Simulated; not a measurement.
Zero-point energy: PBE against PBE0 for 6 heavy main-group (beyond krypton) species (kcal/mol; each level at its own relaxed geometries; where no basis is named, def2-TZVP with def2 ECPs; DFT functionals carry a dispersion term only where D3 is named).

```csv
species,quantity,PBE
"[TeF3]+, singlet",harmonic zero-point energy,3.97
"Sn(Me)Cl3, singlet",harmonic zero-point energy,24.20
"TeCl4, singlet",harmonic zero-point energy,2.66
"[Sn(OH)3]+ (SMILES [OH][Sn+]([OH])[OH]), singlet",harmonic zero-point energy,24.07
"[InCl2]+, singlet",harmonic zero-point energy,1.45
"SbBr3, singlet",harmonic zero-point energy,1.35
```

Predict the sign and size of the difference between PBE and PBE0 for these rows.

Over these rows PBE lies above PBE0 in 0 and below it in 6. Mean signed difference -0.44 kcal/mol (median -0.29), mean absolute 0.44 kcal/mol. Range: -1.07 ([Sn(OH)3]+ (SMILES [OH][Sn+]([OH])[OH]), singlet) to -0.08 ([InCl2]+, singlet); the mean absolute value is 4.4 % of the mean PBE0 value.

```csv
species,quantity,PBE,PBE0,PBE − PBE0
"[TeF3]+, singlet",harmonic zero-point energy,3.97,4.29,-0.32
"Sn(Me)Cl3, singlet",harmonic zero-point energy,24.20,25.00,-0.80
"TeCl4, singlet",harmonic zero-point energy,2.66,2.92,-0.26
"[Sn(OH)3]+ (SMILES [OH][Sn+]([OH])[OH]), singlet",harmonic zero-point energy,24.07,25.14,-1.07
"[InCl2]+, singlet",harmonic zero-point energy,1.45,1.53,-0.08
"SbBr3, singlet",harmonic zero-point energy,1.35,1.44,-0.09
```

PBE0 is itself an approximate functional, so these are differences between two approximations. How the rows were picked: each rests on the lowest structure that PBE0 found for a species, here main-group singlets alone, and only if it has the bonds drawn (isomer and cluster sets apart). 46 such values of this class stand on points that pass the checks (modes over 15 cm⁻¹, clear bonding, no singlet with degenerate open orbitals and, where defined, T1 under 0.022 for singlets or 0.03 for open shells and <S²> within 0.1 of the pure value); species with a large T1 in CCSD(T) are not taken. For 46 of them PBE reaches like points (same bonds, angles within 12°, torsions within 30°, angle sums at three-coordinate atoms within 8°) that pass too. These 6, one a species, are a random draw from those not tabulated elsewhere. Differences are taken before rounding.

Sn(Me)Cl3, singlet, TeCl4, singlet, [InCl2]+, singlet, SbBr3, singlet: Spin–orbit coupling is left out, which matters for heavy atoms.
